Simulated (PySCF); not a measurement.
**Static response to an electric field**

Species: C6H8O.
Geometry (GFN2-xTB, normal-mode sample at 600 K, Å), atoms numbered from 1 in this order:
```xyz
15
C6H8O angstrom
O      1.757    2.733   -0.104
C      1.302    1.653    0.070
C      0.626    0.687   -0.764
C      1.067   -0.735   -0.498
C     -0.303   -0.324   -0.173
C     -1.085   -0.368    1.097
C     -1.796   -0.877   -0.189
H      1.493    1.110    1.055
H      0.299    1.100   -1.702
H      1.692   -0.924    0.389
H      1.518   -1.519   -1.259
H     -1.376    0.543    1.511
H     -0.868   -1.188    1.793
H     -1.734   -2.054   -0.050
H     -2.673   -0.433   -0.734
```

Level: PBE0/def2-SVPD (PySCF), static field, nuclei fixed, core orbitals frozen in the response. The polarisability tensor in these axes (au):

```
x   78.25 11.98 -2.36
y   11.98 80.82 -1.35
z   -2.36 -1.35 65.08
```

Task: What are the eigenvalues, a third of the trace, and Δα (Δα² = ½Σ(αi − αj)² over the three pairs)?

Result: Principal values 64.58, 67.73 and 91.84 au; mean 74.72 au = 11.07 Å³ = 12.32 × 10⁻⁴⁰ C²·m²/J; Δα = 25.83 au (35 % of the mean).

Task: What is the dipole moment, and where does it point?

Result: (-1.69, -3.26, 0.25) D, 3.68 D in size, pointing from the negative to the positive side. Measured along this direction, the outermost atoms are O1 at the negative end and H14 at the positive end.

Task: Estimate the molar refractivity from the static electronic polarisability.

Result: Lorentz–Lorenz: R = (4π/3)N_A α = 2.5225 cm³/(mol·Å³) × 11.07 Å³ = 27.9 cm³/mol, in the limit of long wavelengths.

Task: Form Σ f/ω² (atomic units) for the 5 lowest TDDFT singlets, given as eV and f, and set it beside the mean polarisability, which is this sum over all singlets: 4.40, 0.0001; 6.44, 0.0110; 6.75, 0.0270; 6.99, 0.0097; 7.18, 0.1122.

Result: They add up to 2.40 au, 3.2 % of the 74.72 au; the largest single term is 1.61 au, from the state at 7.18 eV. Terms in order: 0.00, 0.20, 0.44, 0.15, 1.61 au. Higher excitations give the rest. The strengths listed sum to 0.160.

Task: Refractivity n − 1 of an ideal gas of it at 298.15 K and 1 atm, from the electronic α?

Result: N = p/kT = 2.4615 × 10¹⁹ cm⁻³, so n − 1 = 2π × N × 11.07 × 10⁻²⁴ cm³ = 1712 × 10⁻⁶ at long wavelengths.

Task: Along which axes do the principal values lie, and how far do the nuclei extend along each?

Result: Largest value along (0.67, 0.74, -0.10), where the nuclei span 5.87 Å; middle along (0.69, -0.66, -0.28), 4.15 Å; least along (0.27, -0.12, 0.96), 3.30 Å. The response follows the extents in order.

Task: How large is μ²/3kT at 400 K beside α?

Result: In Gaussian units μ²/3kT = 81.55 Å³ against 11.07 Å³, a ratio of 7.37; the Debye molar polarisation (4π/3)N_A(α + μ²/3kT) is 233.6 cm³/mol, leaving out the vibrational part.

The geometry is no minimum: it is one classical normal-mode sample at 600 K about the GFN2-xTB minimum, 1.29 eV above it at that level.

Cost: the TDDFT PBE0/def2-SVPD run behind this (15 atoms in its input) needed 29 s (wall time) on one thread of Arm Neoverse V1, with a peak memory of 0.85 GiB. The host was shared, so the time is rough.
